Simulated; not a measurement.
Reactions of C₂H₁₀BNSi (`CB(C)[SiH2]N`).

Calculated with an electronic-structure code (gas phase, PBE0-D4/def2-TZVP geometries, no zero-point term in ΔE). CBS: MP2 limit from def2 TZ/QZ plus the TZ coupled-cluster correction, frozen cores. This one scheme is used for every species. DFT in def2-TZVPP. B3LYP here is the variant with VWN-RPA as its local correlation; programs differ in this. For Ga, Ge outer-core shells are correlated without core-valence functions, which leaves a few kJ/mol of doubt a bond. Scalar relativity is left out up to krypton. One conformer a species, not always the lowest.

| reaction | B3LYP-D4 (eV) | PBE-D4 (eV) | CCSD(T)/CBS(def2) (eV) |
| --- | --- | --- | --- |
| `CB(C)[SiH2]N` + `N[SiH2]F` → `CB(C)N` + `N[SiH2][SiH2]F` | -0.83 | -0.89 | -0.78 |
| `CB(C)[SiH2]N` + `B[CH2][GeH2][NH2]` → `BCB(C)C` + `N[SiH2][GeH2][NH2]` | -0.53 | -0.52 | -0.48 |
| `CB(C)[SiH2]N` + `O[Si]F` → `CO[Si]F` + `CB[SiH2]N` | 0.96 | 1.03 | 1.03 |
| `CB(C)[SiH2]N` + `[SH][Ga]([Cl])[Cl]` → `C[S][Ga]([Cl])[Cl]` + `CB[SiH2]N` | 0.60 | 0.62 | 0.60 |
| `CB(C)[SiH2]N` + `BN` → `CB(C)BN` + `N[SiH3]` | 0.03 | 0.06 | 0.02 |
| `CB(C)[SiH2]N` + `BCB` → `B[SiH2]N` + `BCB(C)C` | -0.05 | -0.03 | -0.07 |
| `CB(C)[SiH2]N` + `B[SiH2]C=N` → `N=C[SiH2][SiH2]N` + `BB(C)C` | -0.49 | -0.47 | -0.45 |
| `CB(C)[SiH2]N` + `CO[SiH2]N` → `CO[SiH2][SiH2]N` + `CB(C)N` | -0.91 | -0.97 | -0.85 |
| `CB(C)[SiH2]N` + `O=CO` → `N[SiH2]OC=O` + `CBC` | -1.32 | -1.10 | -1.35 |
| `CB(C)[SiH2]N` + `C=[CH][GeH3]` → `C=C[SiH2]N` + `C[B](C)[GeH3]` | -0.42 | -0.39 | -0.43 |

Largest T1 diagnostic: 0.016, for `O=CO`.

Wall-clock times of runs on species here (4 to 15 atoms): PBE-D4/def2-TZVPP single point (28 runs), 0.65 to 6 s each; PBE0-D4/def2-TZVP vibrational analysis (20 runs), 9 s to 5.3 min each. They ran on 2 to 4 threads of various AMD EPYC, Arm Neoverse and Intel Xeon processors (where recorded). Some hosts were shared, and the program was a development build.
